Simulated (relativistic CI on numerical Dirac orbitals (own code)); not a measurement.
Radial Dirac CI calculation of Bk+.

Command:

```sh
python run_levels.py task.json out
```

Input:

```
atom Bk  Z=97  charge=1  electrons=96
nucleus A=247  rms_radius_fm=5.8153
hamiltonian dirac-coulomb  breit=on  qed=on  c_scale=1
orbitals kli  potential=per-configuration
slater_scale 1
correlation none
mixing on
grid step=0.0125 r_max=161.8
scf mixing=0.4 start=green max_iterations=84 tolerance=2e-08 node_fill=50
configurations
  [Rn] 5f9 7s
  [Rn] 5f8 7s2
end
```

Output:

```
SCF 1: [Rn] 5f9 7s
 iter      energy (Ha)   residual   last orbital (Ha)
    1    -32147.574000   3.13e+00     -0.65226
    2    -32172.291537   1.05e+00     -0.41096
    3    -32182.482385   8.16e-01     -0.59210
    4    -32181.445906   3.32e-01     -0.49086
    5    -32181.390775   3.12e-01     -0.49153
    6    -32180.851319   6.23e-02     -0.50298
    7    -32180.693824   3.84e-02     -0.50523
    8    -32180.728385   1.63e-02     -0.50835
    9    -32180.831348   2.09e-02     -0.51267
   10    -32180.865545   3.34e-02     -0.51270
   11    -32180.812555   1.40e-02     -0.51448
   12    -32180.774717   1.86e-03     -0.51555
   13    -32180.767281   2.16e-04     -0.51535
   14    -32180.767225   2.97e-04     -0.51538
   15    -32180.766585   1.70e-04     -0.51539
   16    -32180.766440   6.44e-05     -0.51540
   17    -32180.766679   5.70e-05     -0.51539
   18    -32180.766888   2.45e-05     -0.51539
   19    -32180.766752   6.61e-07     -0.51539
   20    -32180.766753   2.65e-07     -0.51540
   21    -32180.766752   1.55e-07     -0.51540
   22    -32180.766753   3.01e-08     -0.51540
   23    -32180.766753   9.89e-09     -0.51540
SCF 2: [Rn] 5f8 7s2
 iter      energy (Ha)   residual   last orbital (Ha)
    1    -32150.309692   2.98e+00     -0.65226
    2    -32179.976925   1.15e+00     -0.42985
    3    -32181.652300   5.93e-01     -0.48948
    4    -32181.585984   5.20e-01     -0.50005
    5    -32180.906106   2.98e-02     -0.59295
    6    -32180.908898   3.06e-02     -0.59244
    7    -32180.784798   5.80e-03     -0.61973
    8    -32180.783548   4.72e-03     -0.62063
    9    -32180.767828   8.62e-04     -0.62526
   10    -32180.761471   2.63e-04     -0.62539
   11    -32180.761351   2.13e-04     -0.62559
   12    -32180.761733   2.05e-05     -0.62547
   13    -32180.761825   1.68e-05     -0.62547
   14    -32180.761730   1.29e-05     -0.62548
   15    -32180.761746   1.28e-06     -0.62548
   16    -32180.761746   7.56e-07     -0.62548
   17    -32180.761746   1.50e-07     -0.62548
   18    -32180.761746   3.91e-08     -0.62548
   19    -32180.761746   8.57e-09     -0.62548
orbital energies (Ha): 5d3/2 -4.7216  5d5/2 -4.3242  6s -2.2875  6p1/2 -1.5370  6p3/2 -1.1118  5f5/2 -0.4326  5f7/2 -0.3904  7s -0.5154
configuration averages (Ha): Dirac-Coulomb, Breit, QED
  5f9 7s                      -32180.766753   45.178057   32.385282
  5f8 7s2                     -32180.761746   45.180411   32.386375
levels: no., configuration, term, J, E (cm-1), weight
   1 5f8 7s2                7F   6                0.0  0.51
   2 5f8 7s2                5D   4             3808.4  0.33
   3 5f9 7s                 7H*  8             5723.9  0.51
   4 5f9 7s                 5H*  7             8499.1  0.37
   5 5f8 7s2                7F   5             9069.2  0.67
   6 5f8 7s2                7F   2             9797.4  0.31
   7 5f8 7s2                7F   3            11808.0  0.52
   8 5f9 7s                 5F*  5            12355.3  0.43
   9 5f9 7s                 5G*  6            13515.5  0.39
  10 5f8 7s2                7F   0            14108.9  0.46
  11 5f9 7s                 3F*  4            14130.3  0.30
  12 5f8 7s2                7F   1            14820.8  0.55
  13 5f9 7s                 3G*  5            15746.6  0.28
  14 5f8 7s2                7F   6            15754.2  0.23
lowest total energy -32103.515102 Ha
end: converged
```

Against the reference input this run has: node fill of the KLI weights 50. The reference run ends at -32105.329193 Ha with Breit and QED terms. The iteration limit was 84 against 150. This setting is bad on purpose; its numbers may not be properties of the ion.

With so few configurations and no correlation the model can put configurations in the wrong order; the tabulated ground configuration is [Rn] 5f9 7s. Terms and fine structure of an open d or f shell near neutrality can be off by tens of per cent either way. Levels that differ in their count of f electrons can be misplaced by tens of thousands of cm⁻¹.
